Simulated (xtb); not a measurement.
xtb input (GFN2-xTB):

```bash
xtb mol.xyz --gfn 2 --ohess tight --chrg -1 --uhf 0
```
mol.xyz:
```
4

C     -0.15047767    -0.02579224     0.30056471
F      1.21389121    -0.25445703     0.09903298
H     -0.38439397     1.00801061    -0.02561499
H     -0.64256861    -0.78250457    -0.36855573
```

Output:

```
           -------------------------------------------------
          |                Calculation Setup                |
           -------------------------------------------------

           -------------------------------------------------
          |                 G F N 2 - x T B                 |
           -------------------------------------------------

        Reference                      10.1021/acs.jctc.8b01176
      * Hamiltonian:
        H0-scaling (s, p, d)           1.850000    2.230000    2.230000
        zeta-weighting                 0.500000
      * Dispersion:
        s8                             2.700000
        a1                             0.520000
        a2                             5.000000
        s9                             5.000000
      * Repulsion:
        kExp                           1.500000    1.000000
        rExp                           1.000000
      * Coulomb:
        alpha                          2.000000
        third order                    shell-resolved
        anisotropic                    true
        a3                             3.000000
        a5                             4.000000
        cn-shift                       1.200000
        cn-exp                         4.000000
        max-rad                        5.000000

          ...................................................
          :                      SETUP                      :
          :.................................................:
          :  # basis functions                  10          :
          :  # atomic orbitals                  10          :
          :  # shells                            6          :
          :  # electrons                        14          :
          :  max. iterations                   250          :
          :  Hamiltonian                  GFN2-xTB          :
          :  restarted?                      false          :
          :  GBSA solvation                  false          :
          :  PC potential                    false          :
          :  electronic temp.          300.0000000     K    :
          :  accuracy                    1.0000000          :
          :  -> integral cutoff          0.2500000E+02      :
          :  -> integral neglect         0.1000000E-07      :
          :  -> SCF convergence          0.1000000E-05 Eh   :
          :  -> wf. convergence          0.1000000E-03 e    :
          :  Broyden damping             0.4000000          :
          :  net charge                         -1          :
          :  unpaired electrons                  0          :
          ...................................................

 iter      E             dE          RMSdq      gap      omega  full diag
   1     -8.0031717 -0.800317E+01  0.647E+00   10.53       0.0  T
   2     -8.0088364 -0.566476E-02  0.361E+00   10.53       1.0  T
   3     -8.0096013 -0.764885E-03  0.689E-01   10.42       1.0  T
   4     -8.0096782 -0.768733E-04  0.140E-01   10.39       1.0  T
   5     -8.0096881 -0.993515E-05  0.400E-02   10.41       1.2  T
   6     -8.0096890 -0.845207E-06  0.268E-02   10.40       1.9  T
[...]
     2   9 F    0.796 --     1 C    0.784
     3   1 H    0.971 --     1 C    0.965
     4   1 H    0.971 --     1 C    0.965
 ---------------------------------------------------------------------------

Topologies differ in total number of bonds
Writing topology from bond orders to xtbtopo.mol

molecular dipole:
                 x           y           z       tot (Debye)
 q only:       -0.716       0.154      -0.066
   full:       -0.680       0.264      -0.681       2.537
molecular quadrupole (traceless):
                xx          xy          yy          xz          yz          zz
Molecule has the following symmetry elements: (sigma)
It seems to be the Cs point group
 q only:       -2.450       0.631       0.625      -0.440      -0.136       1.825
  q+dip:       -3.246       0.795       1.773       0.443       0.034       1.474
   full:       -2.537       0.682       1.741       0.396       0.166       0.796

           -------------------------------------------------
          |                Geometry Summary                 |
           -------------------------------------------------

      molecular mass/u    :       33.0250206
   center of mass at/Å    :        0.6269896      -0.1485931       0.1727966
  moments of inertia/u·Å² :        0.2356163E+01   0.2001283E+02   0.2083727E+02
rotational constants/cm⁻¹ :        0.7154696E+01   0.8423411E+00   0.8090134E+00

           -------------------------------------------------
          |               Frequency Printout                |
           -------------------------------------------------
 projected vibrational frequencies (cm⁻¹)
eigval :       -0.00    -0.00    -0.00    -0.00     0.00     0.00
eigval :      736.85  1179.50  1206.84  1510.01  2412.85  2483.97
 reduced masses (amu)
   1:  3.22   2: 10.73   3: 17.02   4:  9.12   5: 17.70   6: 15.69   7: 14.63   8:  2.37
   9:  3.24  10:  1.92  11:  2.03  12:  1.40
 IR intensities (km·mol⁻¹)
   1: 10.93   2: 29.59   3: 12.82   4: 15.26   5: 10.43   6: 28.66   7: 89.27   8: 14.40
   9: 25.26  10: 54.24  11:863.12  12:270.10
 Raman intensities (Ä⁴*amu⁻¹)
   1:  0.00   2:  0.00   3:  0.00   4:  0.00   5:  0.00   6:  0.00   7:  0.00   8:  0.00
   9:  0.00  10:  0.00  11:  0.00  12:  0.00
 output can be read by thermo (or use thermo option).
 writing <g98.out> molden fake output.
 recommended (thermochemical) frequency scaling factor: 1.0
           -------------------------------------------------
          |             Thermodynamic Functions             |
           -------------------------------------------------

cs  symmetry found (for desy threshold:  0.10E+00) used in thermo

          ...................................................
          :                      SETUP                      :
          :.................................................:
          :  # frequencies                           6      :
          :  # imaginary freq.                       0      :
          :  linear?                             false      :
          :  only rotor calc.                    false      :
          :  symmetry                               cs      :
          :  rotational number                       1      :
          :  scaling factor                  1.0000000      :
          :  rotor cutoff                   50.0000000 cm⁻¹ :
          :  imag. cutoff                  -20.0000000 cm⁻¹ :
          :.................................................:

    mode    ω/cm⁻¹     T·S(HO)/kcal·mol⁻¹    T·S(FR)/kcal·mol⁻¹   T·S(vib)
   ------------------------------------------------------------------------
   ------------------------------------------------------------------------

   temp. (K)  partition function   enthalpy   heat capacity  entropy
                                   cal/mol     cal/K/mol   cal/K/mol   J/K/mol
 298.15  VIB   1.04                   86.644      1.256      0.362
         ROT  0.239E+04              888.752      2.981     18.444
         INT  0.248E+04              975.397      4.237     18.806
         TR   0.184E+27             1481.254      4.968     36.399
         TOT                        2456.6508     9.2050    55.2049   230.9772

       T/K    H(0)-H(T)+PV         H(T)/Eh          T*S/Eh         G(T)/Eh
   ------------------------------------------------------------------------
    298.15    0.391492E-02    0.256259E-01    0.262296E-01   -0.603722E-03
   ------------------------------------------------------------------------

         :::::::::::::::::::::::::::::::::::::::::::::::::::::
         ::                  THERMODYNAMIC                  ::
         :::::::::::::::::::::::::::::::::::::::::::::::::::::
         :: total free energy          -7.984850242031 Eh   ::
         ::.................................................::
Note: The following floating-point exceptions are signalling: IEEE_UNDERFLOW_FLAG IEEE_DENORMAL
normal termination of xtb
         :: total energy               -7.984246520092 Eh   ::
         :: zero point energy           0.021710978225 Eh   ::
         :: G(RRHO) w/o ZPVE           -0.022314700164 Eh   ::
         :: G(RRHO) contrib.           -0.000603721939 Eh   ::
         :::::::::::::::::::::::::::::::::::::::::::::::::::::

optimized geometry written to: xtbopt.xyz

           -------------------------------------------------
          | TOTAL ENERGY               -7.984246520092 Eh   |
          | TOTAL ENTHALPY             -7.958620619680 Eh   |
          | TOTAL FREE ENERGY          -7.984850242031 Eh   |
          | GRADIENT NORM               0.000054343847 Eh/α |
          | HOMO-LUMO GAP               7.759795375415 eV   |
           -------------------------------------------------

------------------------------------------------------------------------
------------------------------------------------------------------------
 total:
 SCF:
 ANC optimizer:
 analytical hessian:
```

It need not be the lowest isomer of its formula. Whether it binds its extra electron was not tested at this geometry.
